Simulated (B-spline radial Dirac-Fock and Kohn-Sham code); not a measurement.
These are calculated numbers from a radial B-spline solver; the model is Dirac-Fock (average of configuration) total-energy differences with a finite nucleus, the Breit interaction including its frequency dependence, and self-energy and vacuum-polarisation corrections. No correlation.

Question: An atom or ion in its tabulated ground configuration has these computed binding energies (the last is its least bound level). Which is it?

```
level  binding energy (eV)
   L2              13304.2
   M2               3062.4
   M3               2682.4
   N1                762.3
   N7                100.3
   O2                98.38
 O4,5                30.45
```

Answer: Pt²⁺: Z = 78 with 76 electrons, [Xe] 4f14 5d8.

Question: An atom or ion in its tabulated ground configuration has these computed binding energies (the last is its least bound level). Which is it?

```csv
level,binding energy (eV)
K,17422.6
L1,3462.9
L2,3260.2
L3,3190.3
M1,1327.9
```

Answer: Sr²⁶⁺: Z = 38 with 12 electrons, [Ne] 3s2. The hydrogen-like estimate √(E/Ry) = 35.8 for the K level lies 2.2 below Z; the outermost level, at 1327.9 eV, fixes the charge.

Question: Identify the element and charge state from the binding energies below (tabulated ground configuration; the least bound level is included).

| level | binding energy (eV) |
| --- | --- |
| 1s | 121100.9 |
| 2s | 29036.9 |
| 2p1/2 | 28364.4 |
| 2p3/2 | 24657.2 |

Answer: Pa⁸¹⁺: Z = 91 with 10 electrons, [He] 2s2 2p6. The hydrogen-like estimate √(E/Ry) = 94.3 for the K level lies 3.3 above Z (screening lowers it, relativity raises it); the outermost level, at 24657.2 eV, fixes the charge.

Question: An atom or ion in its tabulated ground configuration has these computed binding energies (the last is its least bound level). Which is it?

| level | binding energy (eV) |
| --- | --- |
| K | 81267.0 |
| L1 | 18340.6 |
| L3 | 16143.2 |
| M1 | 7334.7 |
| M2,3 | 6855.6 |

Answer: Ir⁶²⁺: Z = 77 with 15 electrons, [Ne] 3s2 3p3. The hydrogen-like estimate √(E/Ry) = 77.3 for the K level lies 0.3 above Z (screening lowers it, relativity raises it); the outermost level, at 6855.6 eV, fixes the charge.
